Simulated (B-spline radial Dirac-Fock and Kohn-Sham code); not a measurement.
# Form factor and incoherent scattering function of Cn

System: the Cn atom, configuration [Rn] 5f14 6d10 7s2 (predicted ground configuration).

Method: Dirac-Fock densities. Computed with a B-spline atomic structure program. f₀ is the Fourier transform of the spherical electron density, S the Waller-Hartree incoherent function, and s = sin θ/λ. The electron scattering factor follows from the Mott-Bethe formula f_e = 0.023934 Å⁻¹·(Z − f₀)/s².

```
s (Å⁻¹)       f₀       S  f_e (Å)
      0  112.000   0.000        –
   0.05  110.605   1.672   13.352
    0.1  106.866   5.340   12.287
   0.15  101.765   9.078   10.888
    0.2   96.210  12.440    9.448
   0.25   90.755  15.684    8.135
    0.3   85.640  18.881    7.010
   0.35   80.928  21.937    6.071
    0.4   76.609  24.793    5.294
   0.45   72.647  27.464    4.651
    0.5   69.003  29.985    4.116
    0.6   62.540  34.639    3.288
    0.7   57.009  38.804    2.686
    0.8   52.264  42.557    2.234
    0.9   48.192  46.010    1.885
      1   44.693  49.222    1.611
    1.1   41.677  52.211    1.391
    1.2   39.057  54.998    1.212
    1.4   34.686  60.082    0.944
    1.6   31.065  64.591    0.757
    1.8   27.886  68.461    0.621
      2   25.025  71.684    0.520
    2.5   19.262  77.820    0.355
      3   15.592  82.716    0.256
    3.5   13.448  86.972    0.193
      4   11.999  90.558    0.150
      5    9.543  95.735    0.098
      6    7.463  99.138    0.069
```

f₀ starts at the number of electrons, 112, and has fallen to half at s ≈ 0.72 Å⁻¹. The sum of ⟨r²⟩ over the electrons is 77.99 bohr². It fixes the forward electron scattering factor, f_e(0) = (a₀/3)Σ⟨r²⟩ = 13.757 Å.
